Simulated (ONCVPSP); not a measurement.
**PW91 ONCV dataset for rhenium (Re), fully relativistic all-electron reference.**

Input for ONCVPSP 4.0.1:

```
# ATOM AND REFERENCE CONFIGURATION
# atsym  z   nc   nv     iexc    psfile
  Re 75.00   10    3  -109134      upf
#
#   n    l    f
    1    0    2.00
    2    0    2.00
    2    1    6.00
    3    0    2.00
    3    1    6.00
    3    2   10.00
    4    0    2.00
    4    1    6.00
    4    2   10.00
    4    3   14.00
    5    0    2.00
    5    1    6.00
    5    2    4.00
#
# PSEUDOPOTENTIAL AND OPTIMIZATION
# lmax
    2
#
#   l,   rc,      ep,       ncon, nbas, qcut
    0    1.50    0.00    4    8    7.40
    1    1.60    0.00    4    7    9.60
    2    2.45    0.00    3    8    6.80
#
# LOCAL POTENTIAL
# lloc, lpopt,  rc(5),   dvloc0
    4    5    1.20    3.00
#
# VANDERBILT-KLEINMAN-BYLANDER PROJECTORs
# l, nproj, debl
    0    2    0.70
    1    2    2.20
    2    2    2.50
#
# MODEL CORE CHARGE
# icmod, fcfact, rcfact
    1    0.65    0.00
#
# LOG DERIVATIVE ANALYSIS
# epsh1, epsh2, depsh
   -6.00    5.00    0.04
#
# OUTPUT GRID
# rlmax, drl
    6.00    0.01
#
# TEST CONFIGURATIONS
# ncnf
    4
# nvcnf
#   n    l    f
    4
    5    0    2.00
    5    1    6.00
    5    2    5.00
    6    0    2.00
#
    4
    5    0    2.00
    5    1    6.00
    5    2    5.00
    6    0    1.00
#
    3
    5    0    2.00
    5    1    6.00
    5    2    5.00
#
    4
    5    0    2.00
    5    1    5.00
    5    2    5.00
    6    0    2.00
#
```

Command:

```bash
oncvpspr.x < Re.dat > Re.out
```

The program printed (shortened: citation, most of the input echo, consistency checks and plot data are left out):

```
ONCVPSP  (Optimized Norm-Conservinng Vanderbilt PSeudopotential)
relativistic version 4.0.1

#   n    l    f        energy (Ha)
    1    0    2.00    -2.6312292D+03
    2    0    2.00    -4.5679181D+02
    2    1    6.00    -3.8417076D+02    -4.3709957D+02
    3    0    2.00    -1.0659334D+02
    3    1    6.00    -8.6318098D+01    -9.7812351D+01
    3    2   10.00    -6.9091398D+01    -7.1586040D+01
    4    0    2.00    -2.3114475D+01
    4    1    6.00    -1.6770143D+01    -1.9452552D+01
    4    2   10.00    -1.0267187D+01    -1.0762704D+01
    4    3   14.00    -2.6133028D+00    -2.7057545D+00
    5    0    2.00    -4.2225968D+00
    5    1    6.00    -2.7004574D+00    -3.1108319D+00
    5    2    4.00    -1.2007642D+00    -1.2415995D+00

Reference configufation results
  iterations    27
  all-electron total energy (Ha)   -1.67175071D+04

Begin loop to  construct optimized pseudo wave functions
and semi-local pseudopoentials for all angular momenta

WARNING wellstate: negative energy specified for n= 6 l=  0
WARNING scattering state with energy  0.25000000
WARNING will be used for the first projector

   Wellstate for l =  0  n =  8 kap= -1
     eigenvalue =   0.2500
     asymptotic potential =   0.7500
     half-point radius =  5.3331

Calculating optimized projector #   1

 for l=   0

    Fraction of norm inside rc  0.909874
    Optimizing pswf for qcut=   7.39 a_B^-1,  ecut=  27.30 Ha
    Residual kinetic energy error=  5.63D-05 Ha

    Energy error per electron        Cutoff
         Ha          eV             Ha
         0.01000     0.27211       18.08
         0.00100     0.02721       22.44
         0.00010     0.00272       26.56
         0.00001     0.00027       71.20

Calculating optimized projector #   2

 for l=   0

    Fraction of norm inside rc  0.023706
    Optimizing pswf for qcut=   7.39 a_B^-1,  ecut=  27.30 Ha
    Residual kinetic energy error=  3.17D-05 Ha

    Energy error per electron        Cutoff
         Ha          eV             Ha
         0.01000     0.27211       13.63
         0.00100     0.02721       20.29
         0.00010     0.00272       25.09
         0.00001     0.00027       39.29

WARNING wellstate: negative energy specified for n= 6 l=  1
WARNING scattering state with energy  0.25000000
WARNING will be used for the first projector

   Wellstate for l =  1  n =  7 kap= -2
     eigenvalue =   0.2500
     asymptotic potential =   0.7500
     half-point radius =  3.1349

Calculating optimized projector #   1

 for l=   1

    Fraction of norm inside rc  0.826308
    Optimizing pswf for qcut=   9.60 a_B^-1,  ecut=  46.11 Ha
    Residual kinetic energy error=  1.81D-07 Ha

    Energy error per electron        Cutoff
         Ha          eV             Ha
         0.01000     0.27211       20.89
         0.00100     0.02721       28.42
         0.00010     0.00272       33.99
         0.00001     0.00027       38.42

Calculating optimized projector #   2

 for l=   1

    Fraction of norm inside rc  0.036252
    Optimizing pswf for qcut=   9.60 a_B^-1,  ecut=  46.11 Ha
    Residual kinetic energy error=  1.26D-07 Ha

    Energy error per electron        Cutoff
         Ha          eV             Ha
         0.01000     0.27211        9.41
         0.00100     0.02721       25.39
         0.00010     0.00272       32.69
         0.00001     0.00027       38.21

   Wellstate for l =  1  n =  7 kap=  1
     eigenvalue =  -0.9108

Calculating optimized projector #   1

 for l=   1

    Fraction of norm inside rc  0.885265
    Optimizing pswf for qcut=   9.60 a_B^-1,  ecut=  46.11 Ha
    Residual kinetic energy error=  1.90D-07 Ha

    Energy error per electron        Cutoff
         Ha          eV             Ha
         0.01000     0.27211       18.37
         0.00100     0.02721       27.72
         0.00010     0.00272       33.68
         0.00001     0.00027       38.29

Calculating optimized projector #   2

 for l=   1

    Fraction of norm inside rc  0.040610
    Optimizing pswf for qcut=   9.60 a_B^-1,  ecut=  46.11 Ha
    Residual kinetic energy error=  2.36D-07 Ha

    Energy error per electron        Cutoff
         Ha          eV             Ha
         0.01000     0.27211        9.24
         0.00100     0.02721       25.07
         0.00010     0.00272       33.06
         0.00001     0.00027       38.84

   Wellstate for l =  2  n =  8 kap= -3
     eigenvalue =   1.2992
     asymptotic potential =   1.7992
     half-point radius =  4.8472

Calculating optimized projector #   1

 for l=   2

    Fraction of norm inside rc  0.876137
    Optimizing pswf for qcut=   6.80 a_B^-1,  ecut=  23.15 Ha
    Residual kinetic energy error=  1.34D-08 Ha

    Energy error per electron        Cutoff
         Ha          eV             Ha
         0.01000     0.27211       10.94
         0.00100     0.02721       14.08
         0.00010     0.00272       16.71
         0.00001     0.00027       18.76

Calculating optimized projector #   2

 for l=   2

    Fraction of norm inside rc  0.107145
    Optimizing pswf for qcut=   6.80 a_B^-1,  ecut=  23.15 Ha
    Residual kinetic energy error=  3.58D-08 Ha

    Energy error per electron        Cutoff
         Ha          eV             Ha
         0.01000     0.27211       10.84
         0.00100     0.02721       14.38
         0.00010     0.00272       17.35
         0.00001     0.00027       19.42

   Wellstate for l =  2  n =  8 kap=  2
     eigenvalue =   1.2584

Calculating optimized projector #   1

 for l=   2

    Fraction of norm inside rc  0.890833
    Optimizing pswf for qcut=   6.80 a_B^-1,  ecut=  23.15 Ha
    Residual kinetic energy error=  1.95D-08 Ha

    Energy error per electron        Cutoff
         Ha          eV             Ha
         0.01000     0.27211       11.27
         0.00100     0.02721       14.40
         0.00010     0.00272       16.97
         0.00001     0.00027       18.96

Calculating optimized projector #   2

 for l=   2

    Fraction of norm inside rc  0.110127
    Optimizing pswf for qcut=   6.80 a_B^-1,  ecut=  23.15 Ha
    Residual kinetic energy error=  6.24D-08 Ha

    Energy error per electron        Cutoff
         Ha          eV             Ha
         0.01000     0.27211       11.17
         0.00100     0.02721       14.77
         0.00010     0.00272       17.70
         0.00001     0.00027       19.70

Construct Vanderbilt / Kleinmman-Bylander projectors

B matrix Hermiticity error, ll=  0  kap= -1
   1   2    4.4217D-04

  Orthonormal projector coefficients  1.2717E+01  1.4127E+00

B matrix Hermiticity error, ll=  1  kap= -2
   1   2   -3.1040D-04

  Orthonormal projector coefficients  9.4381E+00  1.1092E+00

B matrix Hermiticity error, ll=  1  kap=  1
   1   2   -3.8242D-04

  Orthonormal projector coefficients  8.3529E+00  1.0315E+00

B matrix Hermiticity error, ll=  2  kap= -3
   1   2    1.5809D-04

  Orthonormal projector coefficients -4.3939E+00  2.1504E+00

B matrix Hermiticity error, ll=  2  kap=  2
   1   2    1.6577D-04

  Orthonormal projector coefficients  2.5661E+00 -1.4068E+00

 Orthonormal scalar projector coefficients, l =  1
  9.0466E+00  1.1083E+00  3.9281E-03  9.1100E-04

 Orthonormal spin-orbit projector coefficients, l =  1
  1.1516E+00 -4.1273E-01  4.3325E-02 -6.9693E-03

 Orthonormal scalar projector coefficients, l =  2
 -3.1085E+00  2.2336E+00 -7.4924E-03  9.0350E-05

 Orthonormal spin-orbit projector coefficients, l =  2
 -1.4433E+00  6.7344E-02  1.6169E-02 -1.3291E-03

Model core correction analysis
  based on d2Exc/dn_idn_j

d2excae - all-electron derivatives

   -2.387270D-02   -2.050711D-02   -1.095985D-02
   -2.050745D-02   -1.995972D-02   -1.372312D-02
   -1.096560D-02   -1.374126D-02   -1.585136D-02

d2excps - pseudofunction derivatives with no core correction

   -4.690719D-02   -3.608777D-02   -1.707938D-02
   -3.608891D-02   -3.266894D-02   -2.065066D-02
   -1.707224D-02   -2.062693D-02   -2.349281D-02

rms 2nd derivative error    1.249971E-02

Polynomial model core charge

d2excps - pseudofunction derivatives with core correction

   -2.609578D-02   -2.402539D-02   -1.387102D-02
   -2.402495D-02   -2.465790D-02   -1.807417D-02
   -1.386290D-02   -1.804868D-02   -2.213821D-02

rms 2nd derivative error    4.022786E-03

Pseudoatom total energy  -77.813739

Diagnostic tests using Vanderbilt-Kleinman-Bylander pseudopotentials
  relativistic with J = L +/- 1/2 projectors

   l  kap   rcore       rmatch      e in        delta e    norm test   slope test

   0  -1   1.5078113   1.5535918  -4.2225968   0.0000012   1.0002085   1.0002083
   0  -1   1.5078113   1.5535918   0.2500000   0.0000775   1.0004447   1.0004447

   1  -2   1.6007622   1.6493648  -2.7004574  -0.0000078   1.0001568   1.0001787
   1   1   1.6007622   1.6493648  -3.1108319   0.0000017   1.0001833   1.0001854
   1  -2   1.6007622   1.6493648   0.2500000   0.0000450   1.0004236   1.0004236
   1   1   1.6007622   1.6493648   0.2134283   0.0000641   1.0003936   1.0003936

   2  -3   2.4625294   2.5372971  -1.2007642  -0.0000108   1.0001138   1.0001158
   2   2   2.4625294   2.5372971  -1.2415995  -0.0000041   1.0000821   1.0000783
   2  -3   2.4625294   2.5372971   1.2992358  -0.0000049   0.9999056   0.9999056
   2   2   2.4625294   2.5372971   1.2909902   0.0000102   1.0000776   1.0000776

Diagnostic tests using Vanderbilt-Kleinman-Bylander pseudopotentials
  relativistic with scalar and spin-orbit non-local projectors

   l  kap   rcore       rmatch      e in        delta e    norm test   slope test

   0  -1   1.5078113   1.5535918  -4.2225968   0.0000012   1.0002085   1.0002083
   0  -1   1.5078113   1.5535918   0.2500000   0.0000775   1.0004447   1.0004447

   1  -2   1.6007622   1.6493648  -2.7004574  -0.0009186   1.0001968   0.9997417
   1   1   1.6007622   1.6493648  -3.1108319  -0.0008384   1.0001686   0.9998516
   1  -2   1.6007622   1.6493648   0.2500000  -0.0000434   1.0003233   1.0003233
   1   1   1.6007622   1.6493648   0.2134283   0.0000519   1.0004216   1.0004216

   2  -3   2.4625294   2.5372971  -1.2007642   0.0001375   1.0001424   1.0003319
   2   2   2.4625294   2.5372971  -1.2415995  -0.0002356   1.0000140   0.9997427
   2  -3   2.4625294   2.5372971   1.2992358   0.0001542   0.9998531   0.9998531
   2   2   2.4625294   2.5372971   1.2909902  -0.0002972   1.0001660   1.0001660

Ghost test for J = L + 1/2

 Testing for bound ghosts
   n   l    E NL Schr. Eq   E Basis Diag.   E Cutoff

   1   0       -4.222596       -4.222594    116.12

   2   1       -2.700465       -2.700454     87.33

   3   2       -1.200775       -1.200766     57.04

 Testing for highly-localized positive-energy ghosts
       l    <radius>/rc     E Basis Diag.   E Cutoff

       0        0.977623        7.285975    116.12  WARNING - GHOST(+)

Ghost test for J = L - 1/2

 Testing for bound ghosts
   n   l    E NL Schr. Eq   E Basis Diag.   E Cutoff

   1   0       -4.222596       -4.222594    116.12

   2   1       -3.110830       -3.110826     87.33

   3   2       -1.241604       -1.241595     57.04

 Testing for highly-localized positive-energy ghosts
       l    <radius>/rc     E Basis Diag.   E Cutoff

       0        0.977623        7.285975    116.12  WARNING - GHOST(+)

Test configuration 0

   n   l kap    f        eae           eps        diff
   1   0  -1  2.0000-2631.22919424
   2   0  -1  2.0000 -456.79180848
   2   1  -2  4.0000 -384.17076217
   2   1   1  2.0000 -437.09957251
   3   0  -1  2.0000 -106.59334347
   3   1  -2  4.0000  -86.31809761
   3   1   1  2.0000  -97.81235057
   3   2  -3  6.0000  -69.09139754
   3   2   2  4.0000  -71.58604027
   4   0  -1  2.0000  -23.11447520
   4   1  -2  4.0000  -16.77014321
   4   1   1  2.0000  -19.45255158
   4   2  -3  6.0000  -10.26718651
   4   2   2  4.0000  -10.76270390
   4   3  -4  8.0000   -2.61330284
   4   3   3  6.0000   -2.70575453
   5   0  -1  2.0000   -4.22259675   -4.22259559    1.17E-06
   5   1  -2  4.0000   -2.70045743   -2.70046523   -7.79E-06
   5   1   1  2.0000   -3.11083186   -3.11083021    1.65E-06
   5   2  -3  2.4000   -1.20076423   -1.20077501   -1.08E-05
   5   2   2  1.6000   -1.24159945   -1.24160357   -4.12E-06

    Total energies and differences
      AE_ref= -1.67175071E+04  AE_tst= -1.67175071E+04  dif=  0.00E+00
      PS_ref= -7.78137394E+01  PS_tst= -7.78137394E+01  dif= -1.42E-14
      PSP excitation error=  1.42E-14

Test configuration 1

   n   l kap    f        eae           eps        diff
   1   0  -1  2.0000-2630.11969348
   2   0  -1  2.0000 -455.68610674
   2   1  -2  4.0000 -383.06496878
   2   1   1  2.0000 -435.99342587
   3   0  -1  2.0000 -105.49022461
   3   1  -2  4.0000  -85.21501330
   3   1   1  2.0000  -96.70908057
   3   2  -3  6.0000  -67.98811100
   3   2   2  4.0000  -70.48268548
   4   0  -1  2.0000  -22.01198349
   4   1  -2  4.0000  -15.66770304
   4   1   1  2.0000  -18.35007134
   4   2  -3  6.0000   -9.16493758
   4   2   2  4.0000   -9.66041441
   4   3  -4  8.0000   -1.51235474
   4   3   3  6.0000   -1.60469477
   5   0  -1  2.0000   -3.12847970   -3.12531483    3.16E-03
   5   1  -2  4.0000   -1.61748215   -1.61605495    1.43E-03
   5   1   1  2.0000   -2.02174860   -2.01955292    2.20E-03
   5   2  -3  3.0000   -0.18683870   -0.18688868   -5.00E-05
   5   2   2  2.0000   -0.21929019   -0.21937443   -8.42E-05
   6   0  -1  2.0000   -0.22077298   -0.22060684    1.66E-04

    Total energies and differences
      AE_ref= -1.67175071E+04  AE_tst= -1.67194519E+04  dif= -1.94E+00
      PS_ref= -7.78137394E+01  PS_tst= -7.97581564E+01  dif= -1.94E+00
      PSP excitation error= -3.79E-04

Test configuration 2

   n   l kap    f        eae           eps        diff
   1   0  -1  2.0000-2630.40757504
   2   0  -1  2.0000 -455.97153553
   2   1  -2  4.0000 -383.35042369
   2   1   1  2.0000 -436.27905005
   3   0  -1  2.0000 -105.77585918
   3   1  -2  4.0000  -85.50065265
   3   1   1  2.0000  -96.99471355
   3   2  -3  6.0000  -68.27359303
   3   2   2  4.0000  -70.76815551
   4   0  -1  2.0000  -22.29774582
   4   1  -2  4.0000  -15.95341548
   4   1   1  2.0000  -18.63581545
   4   2  -3  6.0000   -9.45053347
   4   2   2  4.0000   -9.94602829
   4   3  -4  8.0000   -1.79791954
   4   3   3  6.0000   -1.89025910
   5   0  -1  2.0000   -3.41442938   -3.41210447    2.32E-03
   5   1  -2  4.0000   -1.90448727   -1.90322206    1.27E-03
   5   1   1  2.0000   -2.30829011   -2.30654569    1.74E-03
   5   2  -3  3.0000   -0.46474916   -0.46471160    3.76E-05
   5   2   2  2.0000   -0.49890107   -0.49893808   -3.70E-05
   6   0  -1  1.0000   -0.46883325   -0.46861605    2.17E-04

    Total energies and differences
      AE_ref= -1.67175071E+04  AE_tst= -1.67191093E+04  dif= -1.60E+00
      PS_ref= -7.78137394E+01  PS_tst= -7.94157843E+01  dif= -1.60E+00
      PSP excitation error= -1.80E-04

Test configuration 3

   n   l kap    f        eae           eps        diff
   1   0  -1  2.0000-2630.73674202
   2   0  -1  2.0000 -456.29739833
   2   1  -2  4.0000 -383.67632766
   2   1   1  2.0000 -436.60519286
   3   0  -1  2.0000 -106.10164958
   3   1  -2  4.0000  -85.82644421
   3   1   1  2.0000  -97.32052057
   3   2  -3  6.0000  -68.59922707
   3   2   2  4.0000  -71.09378394
   4   0  -1  2.0000  -22.62359874
   4   1  -2  4.0000  -16.27920248
   4   1   1  2.0000  -18.96164557
   4   2  -3  6.0000   -9.77616187
   4   2   2  4.0000  -10.27168275
   4   3  -4  8.0000   -2.12335991
   4   3   3  6.0000   -2.21571215
   5   0  -1  2.0000   -3.73952933   -3.73868026    8.49E-04
   5   1  -2  4.0000   -2.22950543   -2.22871894    7.86E-04
   5   1   1  2.0000   -2.63348220   -2.63264432    8.38E-04
   5   2  -3  3.0000   -0.77523111   -0.77519653    3.46E-05
   5   2   2  2.0000   -0.81141178   -0.81149928   -8.75E-05

    Total energies and differences
      AE_ref= -1.67175071E+04  AE_tst= -1.67185067E+04  dif= -1.00E+00
      PS_ref= -7.78137394E+01  PS_tst= -7.88132960E+01  dif= -1.00E+00
      PSP excitation error=  1.47E-05

Test configuration 4

   n   l kap    f        eae           eps        diff
   1   0  -1  2.0000-2630.65446062
   2   0  -1  2.0000 -456.20114641
   2   1  -2  4.0000 -383.58118876
   2   1   1  2.0000 -436.51167558
   3   0  -1  2.0000 -105.99625786
   3   1  -2  4.0000  -85.72111109
   3   1   1  2.0000  -97.21573497
   3   2  -3  6.0000  -68.49418149
   3   2   2  4.0000  -70.98896008
   4   0  -1  2.0000  -22.51787747
   4   1  -2  4.0000  -16.17391081
   4   1   1  2.0000  -18.85605235
   4   2  -3  6.0000   -9.67054632
   4   2   2  4.0000  -10.16608438
   4   3  -4  8.0000   -2.01296173
   4   3   3  6.0000   -2.10565117
   5   0  -1  2.0000   -3.60011239   -3.60804080   -7.93E-03
   5   1  -2  3.3333   -2.06612218   -2.07063136   -4.51E-03
   5   1   1  1.6667   -2.48211695   -2.48821598   -6.10E-03
   5   2  -3  3.0000   -0.57093781   -0.57130344   -3.66E-04
   5   2   2  2.0000   -0.61012107   -0.61040222   -2.81E-04
   6   0  -1  2.0000   -0.51599017   -0.51622641   -2.36E-04

    Total energies and differences
      AE_ref= -1.67175071E+04  AE_tst= -1.67174801E+04  dif=  2.70E-02
      PS_ref= -7.78137394E+01  PS_tst= -7.77848156E+01  dif=  2.89E-02
      PSP excitation error= -1.93E-03
```

The run took about 9.3 s on one core of a shared server CPU.
